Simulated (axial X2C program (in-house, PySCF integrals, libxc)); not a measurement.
## Curves of DbF⁺ from open-shell CI on d2 s1 p(π)0

Calculated with an axial X2C code built on PySCF integrals: two-component X2C with atomic mean-field Coulomb terms (Gaunt term off), basis Db dyall-v3z, F dyall-v3z (cores contracted in-house). Orbitals come from Hartree–Fock averaged over the configuration Db d2 s1 p(π)0; CI then distributes these electrons over the d, s, p(π) shells of Db.

Scan along the bond; masses Db 268 u (mass number), F 18.998 u. Energies in cm⁻¹ from the lowest point; levels are followed by energy order within each Ω. Lowest level at 1.906 Å: 85% d1 s2 + 9% d2 s1.

```csv
R (Å),(1)Ω=3/2,(1)Ω=1/2,(1)Ω=5/2,(2)Ω=3/2,(2)Ω=1/2,(3)Ω=3/2,(4)Ω=3/2
1.773,655,5868,7812,9320,9615,11675,12505
1.839,0,4409,7255,7710,8507,10511,11126
1.906,785,4496,8103,7645,8840,10578,11533
1.982,2889,5934,10210,8919,10450,11920,13317
2.058,5836,8326,13049,11166,12935,14216,15980
2.144,9777,11751,16703,14448,16400,17538,19632
2.249,15019,16488,21453,19046,21133,22158,24571
```

(1) Fit the curves (1)Ω=3/2, (1)Ω=1/2, (1)Ω=5/2, (2)Ω=3/2, (2)Ω=1/2, (3)Ω=3/2, (4)Ω=3/2 near their minima.

The 7 lowest curves are shown; the next is (2)Ω=5/2, from 11339 cm⁻¹.

There is no dynamic correlation: spin–orbit spacings and, for f shells, spacings inside one term are the most reliable numbers, splittings between terms come out too wide, and energies between configurations are not reliable, so the lowest level need not be the ground state of the molecule. The lowest levels belong to d1 s2, not to the averaged configuration, so orbitals and distance suit them less well. For d shells the ligand-field splittings (σ, π, δ) and their order can be off by a thousand cm⁻¹ or more. At most 4 roots were kept for each Ω > 0 (twice that for Ω = 0) within 3.2 eV of the lowest, so higher up levels can be missing between those listed; levels with Ω > 0 are doubly degenerate and listed once, Ω = 0 levels singly. Some active spinors are only partly of the character that their shell is named for, so the shell names and counts are nominal. States that fill the shells left empty in the average are placed too high.

Results:

(1) From the open-shell CI curves, Te from the lowest:

| level | Te (cm⁻¹) | Re (Å) | ωe (cm⁻¹) |
| --- | --- | --- | --- |
| (1)Ω=3/2 | 0 | 1.833 | 796.8 |
| (1)Ω=1/2 | 4289 | 1.867 | 759.1 |
| (1)Ω=5/2 | 7246 | 1.829 | 795.7 |
| (2)Ω=3/2 | 7517 | 1.875 | 745.7 |
| (2)Ω=1/2 | 8478 | 1.854 | 755.0 |
| (3)Ω=3/2 | 10401 | 1.868 | 713.2 |
| (4)Ω=3/2 | 11097 | 1.853 | 822.6 |

Without dynamic correlation distances can be off by several hundredths of an Å (long for ionic bonds, short for multiple bonds) and the wavenumbers are rough.

Run times: 9 timed runs behind this (inputs of 2 atoms) needed 1.5 to 33 s of wall time each (median 1.8 s), on one thread of Arm Neoverse V2. The hosts were shared with other jobs.
